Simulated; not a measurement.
Ir III, 75 electrons, occupied as [Xe] 4f14 5d7 (the NIST ground configuration).

All-electron calculation, scalar-relativistic Kohn-Sham, LDA (Slater exchange, VWN5 correlation), spin-polarised, spherical densities, finite nucleus; open shells are filled with parallel spins first (spin-orbit coupling, left out, can overturn this in heavy ions); Fermi nuclear charge, rms radius 5.4032 fm. Program: a radial shooting solver on a logarithmic mesh with Libxc functionals.

Energy parts (hartree):
| part | energy |
|---|---|
| total | -17813.1148 |
| kinetic | 19789.8091 |
| electron-nucleus | -44153.5154 |
| Hartree | 6886.1787 |
| exchange-correlation | -335.5871 |

Orbitals (lengths in bohr, moments of r in powers of bohr):
orbital  occ.  eigenvalue (hartree)      <r>
1s up       1             -2795.005  0.01745
1s down     1             -2795.005  0.01745
2s up       1             -489.5655  0.07367
2s down     1             -489.5588  0.07367
2p up       3             -425.7101  0.06626
2p down     3             -425.7045  0.06626
3s up       1             -114.9911   0.1906
3s down     1             -114.9877   0.1906
3p up       3             -96.31039   0.1914
3p down     3             -96.30687   0.1914
3d up       5             -75.66979   0.1733
3d down     5             -75.66470   0.1733
4s up       1             -25.01916   0.4237
4s down     1             -25.01219   0.4236
4p up       3             -18.88708   0.4508
4p down     3             -18.88007   0.4508
4d up       5             -11.34362   0.4787
4d down     5             -11.33526   0.4786
4f up       7              -2.95466   0.5360
4f down     7              -2.94190   0.5344
5s up       1              -4.28438   0.9786
5s down     1              -4.23507   0.9755
5p up       3              -2.69853    1.134
5p down     3              -2.63860    1.130
5d up       5              -0.93663    1.618
5d down     2              -0.87042    1.634
5f up       0              -0.15351    6.284
5f down     0              -0.14862    6.676
6s up       0              -0.82211    2.513
6s down     0              -0.77800    2.567
6p up       0              -0.53564    3.144
6p down     0              -0.50774    3.239
6d up       0              -0.24966    5.035
6d down     0              -0.24169    5.200

The highest occupied level is 5d down at -23.685 eV. Spin moment in Bohr magnetons: 3. The spin density at the nucleus is -13.18 e/bohr^3 (1s -0.27, 2s -1.16, 3s -0.09, 4s 0.77, 5s -12.44). For comparison, the ionisation energy in NIST's Atomic Spectra Database is 28 eV (theoretical). In exact Kohn-Sham theory the highest level is minus the ionisation energy, but local and semilocal functionals leave it too shallow, through self-interaction and a potential that decays too fast; potentials with the right tail come closer.

Time and hardware: the calculation behind this took 0.39 s (wall time) on one thread (processor not recorded).
